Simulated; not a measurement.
Reactions of `[OH][GeH]1[CH2][O]1`.

Computed with an electronic-structure code on PBE0-D4/def2-TZVP structures; ΔE is electronic, products minus reactants. CCSD(T)/CBS adds triple-zeta CCSD(T) − MP2 to the extrapolated MP2 energy (def2 sets, frozen cores). This one scheme is used for every species, atoms too. Functionals use def2-TZVPP. No spin–orbit coupling; open shells (•) take unrestricted orbitals. Spin–orbit coupling would lower the free atoms: a little for C, O; clearly for Ge. For Ge outer-core shells are correlated without core-valence functions, so the limit isn't a true one: a few kJ/mol of doubt a bond, and 10 to 20 or more in all where bonds break to atoms. Scalar relativity is left out up to krypton. One conformer a species, not always the lowest.

```tsv
reaction	HF/CBS(def2) (eV)	CCSD/CBS(def2) (eV)	B2PLYP (eV)	PBE0-D4 (eV)	CCSD(T)/CBS(def2) (eV)
`[OH][GeH]1[CH2][O]1` + `N=C=CCF` → `F[CH2][GeH]1[CH2][O]1` + `N=C=CO`	1.51	1.36	1.35	1.26	1.34
`[OH][GeH]1[CH2][O]1` + `C=N` → `C=[N][GeH]1[CH2][O]1` + H₂O	0.30	0.16	0.21	0.15	0.14
`[OH][GeH]1[CH2][O]1` + H–F → `[F][GeH]1[CH2][O]1` + H₂O	-0.38	-0.27	-0.31	-0.29	-0.26
`[OH][GeH]1[CH2][O]1` + SiH₄ → `[SiH3][GeH]1[CH2][O]1` + H₂O	0.26	-0.03	0.05	-0.13	-0.06
`[OH][GeH]1[CH2][O]1` → C• + Ge• + 4 H• + 2 O•	18.97	28.46	28.53	28.71	29.09
`[OH][GeH]1[CH2][O]1` + BH₃ → `[BH2][GeH]1[CH2][O]1` + H₂O	0.45	0.07	0.10	-0.06	0.01
`[OH][GeH]1[CH2][O]1` + HCl → `[Cl][GeH]1[CH2][O]1` + H₂O	-0.46	-0.48	-0.45	-0.53	-0.49
`[OH][GeH]1[CH2][O]1` + `[SiH3]Cl` → `Cl[SiH2][GeH]1[CH2][O]1` + H₂O	0.36	0.02	0.10	-0.10	-0.02
```

Largest T1 diagnostic: 0.018, for `[BH2][GeH]1[CH2][O]1`.

Wall times of runs on species here (2 to 10 atoms): PBE0-D4/def2-TZVPP single point (17 runs), 0.15 to 4.2 s each; PBE0-D4/def2-TZVP relaxation (17 runs), 0.65 to 68 s each; PBE0-D4/def2-TZVP vibrational analysis (14 runs), 0.8 s to 3 min each; CCSD(T)/def2-TZVPP single point (17 runs), 0.25 s to 3.8 min each. They ran on 2 to 4 threads of various AMD EPYC, Arm Neoverse and Intel Xeon processors (where recorded). Some hosts were shared with other jobs. The program was a development build.
